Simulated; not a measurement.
`CBC1[SiH2][SiH2]1` → `BC1[SiH2][SiH2]1` + `[CH2]` (triplet) at 400 K and 1 bar (formal loss of a carbene).

Isolated molecules relaxed with PBE0-D4/def2-TZVP; ΔE leaves out vibrations. CCSD(T)/CBS is the MP2 limit (def2-TZVPP, def2-QZVPP) plus CCSD(T) − MP2 in def2-TZVPP, frozen cores. This one scheme is used for every species. Triplets are unrestricted, without spin–orbit coupling. One conformer a species, not always the lowest.

```csv
species,CCSD(T)/CBS energy (Eh),H − E (kJ/mol),S (J/(mol·K))
`CBC1[SiH2][SiH2]1`,-684.44409,300.7,423.4
`BC1[SiH2][SiH2]1`,-645.16518,218.6,361.5
`[CH2]` (triplet),-39.09499,59.0,205.7
```

H − E and S are ideal-gas, rigid-rotor, harmonic terms from PBE0-D4/def2-TZVP, for one conformer and one mirror image of each species, with the whole ground term of open shells counted as degenerate. 1 Eh = 2625.50 kJ/mol, R = 8.31446 J/(mol·K).

Problem. By hand: ΔE, ΔH, ΔS and ΔG.

Solution. ΔE = (-645.16518) + (-39.09499) − (-684.44409) = 0.18392 Eh = 482.9 kJ/mol. Δ(H − E) = 218.6 + 59.0 − 300.7 = -23.1, so ΔH = 459.8 kJ/mol. ΔS = 361.5 + 205.7 − 423.4 = 143.8 J/(mol·K). ΔG = 459.8 − 400 × (143.8)/1000 = 402.3 kJ/mol.

Problem. By hand: the equilibrium constant, and the temperature at which ΔG would vanish if ΔH and ΔS stayed fixed.

Solution. log₁₀ K = −ΔG/(RT ln 10) = -52.5. ΔG = 0 at ΔH/ΔS = 3197 K, far beyond where these terms or the molecules hold.

The number of gas molecules changes by +1, which sets the sign of ΔS. A doubt of 5 kJ/mol in ΔE shifts log₁₀ K by 0.7 here. Other conformers and mirror images would add mixing entropy, several J/(mol·K) or more a flexible species. Modes under 60 cm⁻¹, often nearly free rotors, make the harmonic entropy too high. A triplet takes part, so the spin changes. These are equilibria of isolated gas molecules and say nothing of rates. Largest T1 diagnostic: 0.014 (customary marks: 0.02 for closed shells, 0.045 for open ones).

Wall times of runs on species here (3 to 14 atoms): PBE0-D4/def2-TZVPP single point (3 runs), 0.5 to 4.5 s each on 2 to 4 threads; CCSD(T)/def2-QZVPP single point, 5.5 s on 2 threads; MP2/def2-QZVPP single point (2 runs), 31 to 33 s each on 2 to 4 threads; PBE0-D4/def2-TZVP relaxation (3 runs), 2.4 to 64 s each on 2 to 4 threads; PBE0-D4/def2-TZVP vibrational analysis (3 runs), 1.9 s to 3.6 min each on 2 to 4 threads; CCSD(T)/def2-TZVPP single point (3 runs), 1 s to 12 min each on 2 to 4 threads. They ran on AMD EPYC 7R13 or Arm Neoverse V2. The hosts were shared, so the times are rough. The program was a development build.
